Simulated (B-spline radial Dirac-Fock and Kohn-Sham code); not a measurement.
Energy-loss ionisation edge O2 of Pa

System: atomic protactinium in the configuration 1s2 2s2 2p6 3s2 3p6 3d10 4s2 4p6 4d10 4f14 5s2 5p6 5d10 5f2 6s2 6p6 6d1 7s2. Level of theory: the first Born approximation with generalised oscillator strengths from a Dirac-Hartree-Slater potential (longitudinal and transverse terms; continuum final states only, so no white lines or fine structure); a radial B-spline solver. The edge is taken at 232.0 eV (tabulated value).

Input of the calculation (task.json; shells as n, l, electrons):

```json
{"items": [{
  "Z": 91,
  "q": 0,
  "cfg": [[1, 0, 2], [2, 0, 2], [2, 1, 6], [3, 0, 2], [3, 1, 6], [3, 2, 10], [4, 0, 2], [4, 1, 6], [4, 2, 10], [4, 3, 14], [5, 0, 2], [5, 1, 6], [5, 2, 10], [5, 3, 2], [6, 0, 2], [6, 1, 6], [6, 2, 1], [7, 0, 2]],
  "A": 231,
  "rrms": 5.6995,
  "do": "eels",
  "beams": [[60, 20], [60, 100], [80, 50], [100, 5], [100, 50], [100, 100], [120, 5], [120, 50], [120, 100], [200, 10], [200, 50], [200, 100], [300, 5], [300, 100]],
  "edges": {"O2": 232.0}
}]}
```

Launch: `python xray2_run.py task.json out`

Partial cross sections σ(β, Δ) in barn, integrated over a window Δ above the edge and up to the collection semi-angle β, for parallel illumination:

| E₀ (kV) | β (mrad) | Δ = 25 eV | Δ = 50 eV | Δ = 100 eV | Δ = 200 eV | Δ = 300 eV |
| --- | --- | --- | --- | --- | --- | --- |
| 60 | 20 | 1030 | 1710 | 2470 | 3060 | 3300 |
| 60 | 100 | 2450 | 4480 | 7520 | 11000 | 12500 |
| 80 | 50 | 1800 | 3220 | 5180 | 7030 | 7690 |
| 100 | 5 | 314 | 511 | 727 | 901 | 972 |
| 100 | 50 | 1590 | 2860 | 4660 | 6450 | 7140 |
| 100 | 100 | 1680 | 3070 | 5150 | 7550 | 8720 |
| 120 | 5 | ? | ? | ? | ? | ? |
| 120 | 50 | 1430 | 2590 | 4250 | 5980 | 6670 |
| 120 | 100 | 1480 | 2700 | 4540 | 6650 | 7690 |
| 200 | 10 | 479 | 799 | 1160 | 1450 | 1570 |
| 200 | 50 | 1080 | 1960 | 3260 | 4720 | 5390 |
| 200 | 100 | 1090 | 1970 | 3300 | 4840 | 5590 |
| 300 | 5 | 300 | 495 | 714 | 899 | 981 |
| 300 | 100 | 890 | 1610 | 2700 | 3940 | 4550 |

Q: Give the row for 120 kV and 5 mrad.

A: 310 b for 25 eV, 506 b for 50 eV, 722 b for 100 eV, 898 b for 200 eV, 972 b for 300 eV.
